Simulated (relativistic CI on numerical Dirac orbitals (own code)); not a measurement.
**Calculated levels, U V**

Computed by Dirac-Coulomb-Breit CI, separate exchange-only KLI orbitals for each configuration, a model potential for QED, valence Slater integrals scaled by 0.85, configuration energies shifted to the measured levels that pair with them (semi-empirical) (own radial code, finite nucleus).

Configuration list (outside the closed core [Xe] 4f14 5d10 6s2): 5f²6p⁶, 5f6p⁶6d, 5f6p⁶7s, 6p⁶6d², 5f6p⁶7p, 5f³6p⁵, 5f²6p⁵6d, 5f6p⁶5g, 5f⁴6p⁴, 6p⁶6d7s, 5f6p⁶7d, 5f6p⁶8s, 6p⁶7s², 5f6p⁶6f, 6p⁶6f², 5f6p⁵6d², 5f²6p⁵6f, 6p⁶6d6f, 6p⁶6d7p, 5f6p⁶8p, 5f²6p⁵7s, 5f6p⁶7f, 5f6p⁶8d, 6p⁶5g6d, 6p⁶5g², 6p⁶7s7p, 5f6p⁵7s7p, 6p⁶5g7p, 5f²6p⁵7p, 5f³6p⁴7s. Levels of other configurations are missing.

The lowest level is 5f²6p⁶ ³H4, with 88 % of that term; Hund's rules for 5f²6p⁶ give ³H with J = 4, in agreement.

```
No.  Configuration  Term  J   E (eV)   %  Next component (%)  Landé g
  1         5f²6p⁶    ³H  4   0.0000  88                9 ¹G    0.822
  2         5f²6p⁶    ³F  2   0.5518  86               11 ¹D    0.708
  3         5f²6p⁶    ³H  5   0.7151  98         1 5f⁴6p⁴ ³H    1.033
  4         5f²6p⁶    ³F  3   1.0975  98         1 5f³6p⁵ ³F    1.083
  5         5f²6p⁶    ³F  4   1.1260  46               44 ¹G    1.101
  6         5f²6p⁶    ³H  6   1.3542  94                4 ¹I    1.160
  7         5f²6p⁶    ³F  4   1.9719  51               45 ¹G    1.125
  8         5f²6p⁶    ¹D  2   2.1128  57               30 ³P    1.124
  9         5f²6p⁶    ³P  0   2.2461  91                6 ¹S         
 10         5f²6p⁶    ³P  1   2.5492  96         2 5f³6p⁵ ³P    1.500
 11         5f²6p⁶    ¹I  6   2.7919  94                4 ³H    1.006
 12         5f²6p⁶    ³P  2   3.0930  65               29 ¹D    1.334
 13         5f²6p⁶    ¹S  0   5.5032  90                6 ³P         
 14        5f6p⁶6d   ³H°  4   7.3907  66              29 ¹G°    0.871
 15        5f6p⁶6d   ³F°  2   7.4762  68              27 ¹D°    0.778
 16        5f6p⁶6d   ³G°  3   7.9145  74              11 ³F°    0.820
 17        5f6p⁶6d   ¹G°  4   8.1029  49              30 ³H°    0.988
 18        5f6p⁶6d   ³F°  3   8.2717  86              11 ³G°    1.046
 19        5f6p⁶6d   ³H°  5   8.3543  97      2 5f²6p⁵6d ³H°    1.033
 20        5f6p⁶6d   ³D°  1   8.5559  78              11 ¹P°    0.643
 21        5f6p⁶6d   ¹D°  2   8.6036  48              29 ³F°    0.967
 22        5f6p⁶6d   ³G°  4   8.6546  90               6 ³F°    1.060
 23        5f6p⁶6d   ³F°  4   9.0429  70              19 ¹G°    1.180
 24        5f6p⁶6d   ³D°  3   9.0607  56              33 ¹F°    1.170
 25        5f6p⁶6d   ³D°  2   9.0781  78              13 ³P°    1.203
 26        5f6p⁶6d   ³H°  6   9.2249  98      2 5f²6p⁵6d ³H°    1.166
 27        5f6p⁶6d   ³P°  1   9.2724  77              14 ³D°    1.327
 28        5f6p⁶6d   ³G°  5   9.2767  88               9 ¹H°    1.180
 29        5f6p⁶6d   ³P°  0   9.3158  97      3 5f²6p⁵6d ³P°         
 30        5f6p⁶6d   ³P°  2   9.7924  73              17 ¹D°    1.382
 31        5f6p⁶6d   ¹F°  3   9.9700  53              40 ³D°    1.128
 32        5f6p⁶6d   ¹H°  5  10.3423  87               9 ³G°    1.019
 33        5f6p⁶6d   ¹P°  1  10.9929  82              11 ³P°    1.026
 34        5f6p⁶7s   ³F°  2  11.6887  97      1 5f³6p⁴7s ³F°    0.665
 35        5f6p⁶7s   ³F°  3  11.7646  65              32 ¹F°    1.055
 36        5f6p⁶7s   ³F°  4  12.5727  98      1 5f³6p⁴7s ³F°    1.250
 37        5f6p⁶7s   ¹F°  3  12.6706  64              33 ³F°    1.027
```

Energies count from the lowest computed level; ° marks odd parity. The list stops below the first level whose count of f electrons has no measured partner.

The mean weight of the leading LS term, summed over parents, in these 37 levels is 78 %, and that of the leading jj configuration (from the same eigenvectors) 81 %.

Configurations whose levels could be paired with our table of measured levels were shifted onto them, all but the ground configuration, by the median error of their levels; single terms can still be off by 1,000 to 2,000 cm⁻¹ or more, and rates follow the energies as ν³ (E1, M1) or ν⁵ (E2). The others borrow a shift and can be off by several thousand cm⁻¹ or more. Levels and lines within the n = 5 or 6 shells can be off by up to 10 % or somewhat more, and those that change n by about 2 %, since core polarisation is missing. 39 of the 63 excited levels that our extract of the measured tables holds in this range could be paired (the sources list more); they are missed by 436 cm⁻¹ on average and 2133 at most, after the shifts were fitted to these levels, and levels without a partner can miss by more. Some levels of the ground configuration have no partner and can miss by 10 % or more. Levels that differ in their count of f electrons can be misplaced by several ten thousand cm⁻¹, since the correlation energy of f electrons is missing or only estimated; rates across such gaps can be off by orders of magnitude.

Landé's interval rule says that E(J) − E(J−1) = AJ with one A. For the ground term the intervals give A = 1153.5, 859.1 cm⁻¹ for J = 5, 6; the multiplet is regular.

LS names give the leading component of a level, which can be under half, so a name can repeat, a term be missing and a line seem to break the LS rules.

The run behind this took 22 s of wall time on one thread of Intel Xeon Platinum 8375C (Ice Lake). The host was shared with other jobs, which can slow a run.
